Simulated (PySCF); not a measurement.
[Cu(NH3)(CN)], neutral singlet in the gas phase. 

Cartesian coordinates (Å):
```xyz
7

Cu     0.0380    -0.0096    -0.0227
N      1.6469    -0.4711    -1.0331
H      1.9256     0.2740    -1.6862
H      1.5236    -1.3228    -1.5976
H      2.4572    -0.6411    -0.4217
C     -1.4685     0.4233     0.9249
N     -2.4352     0.7014     1.5346
```
Charge 0, multiplicity 1.

All levels are single points at this geometry (TPSS-D3(BJ)/def2-SVP); Pople sets use spherical d functions. Orbital energies aren't observables, and empty levels follow the basis.

M06-2X/6-31G* (LANL2DZ on Cu) in PySCF gives dipole (D) = 11.19.

Question: Estimate the dipole (D) from each of these levels: B3LYP-D3(BJ)/def2-TZVP in PySCF; TPSSh-D3(BJ)/def2-TZVP in PySCF; B3LYP/3-21G in PySCF; SVWN5/6-31G* (LANL2DZ on Cu) in PySCF; HF/STO-3G in PySCF.

Answer: 
```
level                                  dipole (D)
-------------------------------------  ----------
B3LYP-D3(BJ)/def2-TZVP in PySCF             11.11
TPSSh-D3(BJ)/def2-TZVP in PySCF             11.08
B3LYP/3-21G in PySCF                        11.58
SVWN5/6-31G* (LANL2DZ on Cu) in PySCF       10.76
HF/STO-3G in PySCF                          11.13
```
